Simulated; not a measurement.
`C[N](C)[GaH2]` + `B1CN1` → `[GaH2][N]1BC1` + `CNC` at 298.15 K and 1 bar (ligand exchange at a Ga–N bond).

Computed with an electronic-structure code on PBE0-D4/def2-TZVP structures; ΔE is electronic, products minus reactants. CCSD(T)/CBS is the MP2 limit (def2-TZVPP, def2-QZVPP) plus CCSD(T) − MP2 in def2-TZVPP, frozen cores. This one scheme is used for every species. For Ga outer-core shells are correlated without core-valence functions, which leaves a few kJ/mol of doubt a bond. Scalar relativity is left out up to krypton.

```
        species  CCSD(T)/CBS energy (Eh)  H − E (kJ/mol)  S (J/(mol·K))
`C[N](C)[GaH2]`              -2059.55128           270.6          323.7
        `B1CN1`               -119.91915           153.4          254.8
`[GaH2][N]1BC1`              -2044.47092           169.3          320.6
          `CNC`               -135.00321           256.9          271.4
```

H − E and S are ideal-gas, rigid-rotor, harmonic terms from PBE0-D4/def2-TZVP. 1 Eh = 2625.50 kJ/mol, R = 8.31446 J/(mol·K).

Task: By hand: ΔE, ΔH, ΔS and ΔG.

Result: ΔE = (-2044.47092) + (-135.00321) − (-2059.55128) − (-119.91915) = -0.00370 Eh = -9.7 kJ/mol. Δ(H − E) = 169.3 + 256.9 − 270.6 − 153.4 = 2.2, so ΔH = -7.5 kJ/mol. ΔS = 320.6 + 271.4 − 323.7 − 254.8 = 13.5 J/(mol·K). ΔG = -7.5 − 298.15 × (13.5)/1000 = -11.5 kJ/mol.

Task: By hand: the equilibrium constant, and the temperature at which ΔG would vanish if ΔH and ΔS stayed fixed.

Result: log₁₀ K = −ΔG/(RT ln 10) = 2.0. ΔH and −TΔS have one sign here, so there is no such temperature.

TΔS isn't small against ΔH here. A doubt of 5 kJ/mol in ΔE shifts log₁₀ K by 0.9 here. These are equilibria of isolated gas molecules and say nothing of rates. Largest T1 diagnostic: 0.015 (customary marks: 0.02 for closed shells, 0.045 for open ones).

Wall times of runs on species here (7 to 12 atoms): PBE0-D4/def2-TZVPP single point (4 runs), 1.1 to 4.2 s each on 2 to 4 threads; MP2/def2-QZVPP single point (2 runs), 12 to 29 s each on 2 threads; CCSD(T)/def2-TZVPP single point (4 runs), 8 s to 3.2 min each on 2 to 4 threads; CCSD(T)/def2-QZVPP single point, 8.6 min on 2 threads. They ran on Arm Neoverse V1 or Intel Xeon Platinum 8581C (where recorded). Some hosts were shared, so the times are rough. The program was a development build.
